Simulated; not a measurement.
Neutral roentgenium, 111 electrons, occupied as [Rn] 5f14 6d10 7s1 (a chosen configuration; the ground configuration is not known).

Calculated with a radial shooting solver on a logarithmic mesh with Libxc functionals: scalar-relativistic Kohn-Sham, PBE, spin-polarised, spherical densities, point nucleus; open shells are filled with parallel spins first (spin-orbit coupling, left out, can overturn this in heavy ions); hard spherical wall at 8 bohr.

Energy parts (eV):
part                       energy
total                 -1249657.00
kinetic                1671078.06
electron-nucleus      -3348184.77
Hartree                 445762.86
exchange-correlation    -18313.15

Orbitals (lengths in bohr, moments of r in powers of bohr; <r^-3> diverges for s and p1/2; r(90%) holds 90 % of the orbital's charge):
1s up: occ. 1; eigenvalue (eV) -188950.8; <r> 0.009892; <r^2> 0.0001430; r(90%) 0.0189
1s down: occ. 1; eigenvalue (eV) -188950.8; <r> 0.009892; <r^2> 0.0001430; r(90%) 0.0189
2s up: occ. 1; eigenvalue (eV) -38301.29; <r> 0.04162; <r^2> 0.002086; r(90%) 0.0659
2s down: occ. 1; eigenvalue (eV) -38301.28; <r> 0.04162; <r^2> 0.002086; r(90%) 0.0659
2p up: occ. 3; eigenvalue (eV) -28724.40; <r^-3> 111500; <r> 0.04206; <r^2> 0.002181; r(90%) 0.0692
2p down: occ. 3; eigenvalue (eV) -28724.40; <r^-3> 111500; <r> 0.04206; <r^2> 0.002181; r(90%) 0.0692
3s up: occ. 1; eigenvalue (eV) -10225.01; <r> 0.1088; <r^2> 0.01361; r(90%) 0.161
3s down: occ. 1; eigenvalue (eV) -10225.00; <r> 0.1088; <r^2> 0.01361; r(90%) 0.161
3p up: occ. 3; eigenvalue (eV) -7672.803; <r^-3> 29240; <r> 0.1187; <r^2> 0.01640; r(90%) 0.178
3p down: occ. 3; eigenvalue (eV) -7672.796; <r^-3> 29240; <r> 0.1187; <r^2> 0.01640; r(90%) 0.178
3d up: occ. 5; eigenvalue (eV) -6141.043; <r^-3> 2591; <r> 0.1095; <r^2> 0.01400; r(90%) 0.169
3d down: occ. 5; eigenvalue (eV) -6141.037; <r^-3> 2591; <r> 0.1095; <r^2> 0.01400; r(90%) 0.169
4s up: occ. 1; eigenvalue (eV) -2898.401; <r> 0.2322; <r^2> 0.06091; r(90%) 0.332
4s down: occ. 1; eigenvalue (eV) -2898.391; <r> 0.2322; <r^2> 0.06091; r(90%) 0.332
4p up: occ. 3; eigenvalue (eV) -2074.883; <r^-3> 8453; <r> 0.2612; <r^2> 0.07746; r(90%) 0.376
4p down: occ. 3; eigenvalue (eV) -2074.871; <r^-3> 8453; <r> 0.2612; <r^2> 0.07746; r(90%) 0.376
4d up: occ. 5; eigenvalue (eV) -1491.913; <r^-3> 705.3; <r> 0.2698; <r^2> 0.08358; r(90%) 0.397
4d down: occ. 5; eigenvalue (eV) -1491.901; <r^-3> 705.3; <r> 0.2698; <r^2> 0.08358; r(90%) 0.397
4f up: occ. 7; eigenvalue (eV) -946.4542; <r^-3> 165.4; <r> 0.2564; <r^2> 0.07579; r(90%) 0.390
4f down: occ. 7; eigenvalue (eV) -946.4425; <r^-3> 165.4; <r> 0.2564; <r^2> 0.07579; r(90%) 0.390
5s up: occ. 1; eigenvalue (eV) -739.3166; <r> 0.4595; <r^2> 0.2361; r(90%) 0.646
5s down: occ. 1; eigenvalue (eV) -739.3033; <r> 0.4595; <r^2> 0.2361; r(90%) 0.646
5p up: occ. 3; eigenvalue (eV) -467.1078; <r^-3> 2392; <r> 0.5332; <r^2> 0.3190; r(90%) 0.754
5p down: occ. 3; eigenvalue (eV) -467.0912; <r^-3> 2392; <r> 0.5332; <r^2> 0.3189; r(90%) 0.754
5d up: occ. 5; eigenvalue (eV) -256.0969; <r^-3> 175.4; <r> 0.6028; <r^2> 0.4114; r(90%) 0.868
5d down: occ. 5; eigenvalue (eV) -256.0720; <r^-3> 175.4; <r> 0.6028; <r^2> 0.4114; r(90%) 0.868
6s up: occ. 1; eigenvalue (eV) -127.3247; <r> 0.9463; <r^2> 0.9979; r(90%) 1.33
6s down: occ. 1; eigenvalue (eV) -127.2980; <r> 0.9462; <r^2> 0.9975; r(90%) 1.33
5f up: occ. 7; eigenvalue (eV) -62.9377; <r^-3> 29.25; <r> 0.7302; <r^2> 0.6218; r(90%) 1.10
5f down: occ. 7; eigenvalue (eV) -62.9077; <r^-3> 29.25; <r> 0.7301; <r^2> 0.6215; r(90%) 1.10
6p up: occ. 3; eigenvalue (eV) -56.0028; <r^-3> 457.5; <r> 1.200; <r^2> 1.615; r(90%) 1.72
6p down: occ. 3; eigenvalue (eV) -55.9279; <r^-3> 458.8; <r> 1.198; <r^2> 1.609; r(90%) 1.71
7s up: occ. 1; eigenvalue (eV) -8.7259; <r> 2.542; <r^2> 7.333; r(90%) 3.75
7s down: occ. 0; eigenvalue (eV) -8.0983; <r> 2.552; <r^2> 7.410; r(90%) 3.78
6d up: occ. 5; eigenvalue (eV) -6.4571; <r^-3> 16.53; <r> 1.866; <r^2> 4.123; r(90%) 2.90
6d down: occ. 5; eigenvalue (eV) -6.0660; <r^-3> 16.91; <r> 1.852; <r^2> 4.064; r(90%) 2.87
7p up: occ. 0; eigenvalue (eV) -0.4358; <r^-3> 25.13; <r> 3.892; <r^2> 16.76; r(90%) 5.62
7p down: occ. 0; eigenvalue (eV) 0.0146; <r^-3> 23.44; <r> 3.947; <r^2> 17.21; r(90%) 5.69
7d up: occ. 0; eigenvalue (eV) 4.9057; <r^-3> 2.076; <r> 4.948; <r^2> 26.34; r(90%) 6.51
7d down: occ. 0; eigenvalue (eV) 5.1676; <r^-3> 2.015; <r> 4.964; <r^2> 26.47; r(90%) 6.52
6f up: occ. 0; eigenvalue (eV) 7.5635; <r^-3> 0.04448; <r> 5.092; <r^2> 27.29; r(90%) 6.57
6f down: occ. 0; eigenvalue (eV) 7.8575; <r^-3> 0.04132; <r> 5.120; <r^2> 27.55; r(90%) 6.59

The highest occupied level is 6d down at -6.066 eV. The configuration is held as typed, so some empty levels lie below it. Spin moment in Bohr magnetons: 1. The pressure on the wall is 0.0471 GPa. The density falls to 0.001 e/bohr^3 at r = 4.35 bohr.

Run time: the calculation behind this needed 0.45 s on one thread (processor not recorded).
